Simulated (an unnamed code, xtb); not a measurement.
**C6H12Cl4Si4: 5 structures ranked**

5 gas-phase structures of C6H12Cl4Si4, from a drawn sample of its isomers (lower ones may exist). Each was relaxed with GFN2-xTB; where two conformers were screened, the lower at r2SCAN-D4/def2-SVP//GFN2-xTB is listed:

A. `Cl[Si@]12C[Si@]3(Cl)C[Si@](Cl)(C1)C[Si@](Cl)(C2)C3`, a singlet
B. `C[Si@]1(Cl)C[Si@]2(Cl)C[Si@@]3(Cl)[C@@H]2[C@@H]1C[Si@H]3Cl`, a singlet
C. `Cl[Si@]12CC[Si@]3(Cl)C[Si@](Cl)(C1)[Si@](Cl)(C2)C3`, a singlet
D. a singlet given by its coordinates
E. `Cl[Si@@H]1C[Si@@]2(Cl)C[Si@@]3(Cl)C[C@@H]1[Si@@](Cl)(C2)C3`, a singlet

D (Å):

```csv
atom,x (Å),y (Å),z (Å)
C,-1.2002,0.4528,1.5345
C,-0.5058,-2.5226,2.2815
C,1.3118,-2.0132,-0.2716
C,1.1449,-0.4740,-0.2992
C,-1.5256,-1.7281,-0.5171
C,1.5124,-0.2158,2.8013
Cl,1.8840,2.3736,0.9391
Cl,-1.1125,-0.4357,4.6536
Cl,-0.3613,-4.8035,-0.0087
Cl,4.1126,-0.0639,0.9220
Si,-0.7309,-0.0200,-0.2498
Si,-0.3376,-0.6904,2.7853
Si,-0.2775,-2.8156,0.4124
Si,2.1290,0.3591,1.0981
H,-1.0937,1.0030,-1.2388
H,-0.9117,1.4827,1.7317
H,-2.2810,0.4126,1.6492
H,-1.4901,-2.8872,2.5716
H,0.2083,-3.1225,2.8437
H,2.2084,-2.3037,0.2750
H,1.4618,-2.3719,-1.2915
H,1.5548,-0.1032,-1.2426
H,-1.5775,-1.9899,-1.5696
H,-2.5354,-1.7809,-0.1253
H,1.6761,0.5755,3.5313
H,2.1037,-1.0640,3.1410
```

Close contacts (Å): C1–Si11 1.90, C1–Si12 1.90, C2–Si12 1.91, C2–Si13 1.91, C3–C4 1.55, C3–Si13 1.91, C4–Si11 1.93, C4–Si14 1.90, C5–Si11 1.90, C5–Si13 1.90, C6–Si12 1.91, C6–Si14 1.90, Cl7–Si14 2.04, Cl8–Si12 2.04, Cl9–Si13 2.03, Cl10–Si14 2.04, C1–H16 1.09, C1–H17 1.09.

Task: Make a reasoned guess at their ranking by r2SCAN-D4/def2-SVP//GFN2-xTB single-point energy.

Result: Calculated order at r2SCAN-D4/def2-SVP//GFN2-xTB: A (0.000), D (1.114), E (1.149), C (1.562), B (3.001) eV. Less than 1 kcal/mol parts D and E, so the order within that pair means little.

Energies above the lowest of each column, in eV; the last columns are at r2SCAN-D4/def2-SVP geometries and were run for some of them only (a dash: not run or not comparable):

```json
{"structure": "A", "GFN2-xTB": "0.000", "HF/STO-3G": "0.000", "r2SCAN-D4/def2-SVP//GFN2-xTB": "0.000", "r2SCAN-D4/def2-SVP": "0.000", "PBE0-D4/def2-TZVP": "0.000"}
{"structure": "D", "GFN2-xTB": "0.292", "HF/STO-3G": "1.282", "r2SCAN-D4/def2-SVP//GFN2-xTB": "1.114", "r2SCAN-D4/def2-SVP": "1.094", "PBE0-D4/def2-TZVP": "1.171"}
{"structure": "E", "GFN2-xTB": "0.147", "HF/STO-3G": "1.246", "r2SCAN-D4/def2-SVP//GFN2-xTB": "1.149", "r2SCAN-D4/def2-SVP": "1.115", "PBE0-D4/def2-TZVP": "1.170"}
{"structure": "C", "GFN2-xTB": "0.564", "HF/STO-3G": "1.391", "r2SCAN-D4/def2-SVP//GFN2-xTB": "1.562", "r2SCAN-D4/def2-SVP": "–", "PBE0-D4/def2-TZVP": "–"}
{"structure": "B", "GFN2-xTB": "0.964", "HF/STO-3G": "3.020", "r2SCAN-D4/def2-SVP//GFN2-xTB": "3.001", "r2SCAN-D4/def2-SVP": "–", "PBE0-D4/def2-TZVP": "–"}
```

Every level run on A puts it lowest or level with the lowest. PBE0-D4/def2-TZVP orders those it was run on as A (0.000), E (1.170), D (1.171) eV. Less than 1 kcal/mol parts E and D, so the order within that pair means little. Flexible structures stand in one conformer each, not always the lowest. Frequencies (GFN2-xTB) were run for A, D, E alone.

Over these structures GFN2-xTB departs from r2SCAN-D4/def2-SVP//GFN2-xTB by 0.449 eV on average once a common shift is removed. The r2SCAN-D4/def2-SVP//GFN2-xTB energy: about 6.3 s on a shared host (unnamed code, xtb 6.7.1).

Hardware used for the timed runs behind this: 8 threads of Arm Neoverse V1. The machines were shared, and the unnamed code was a development build.
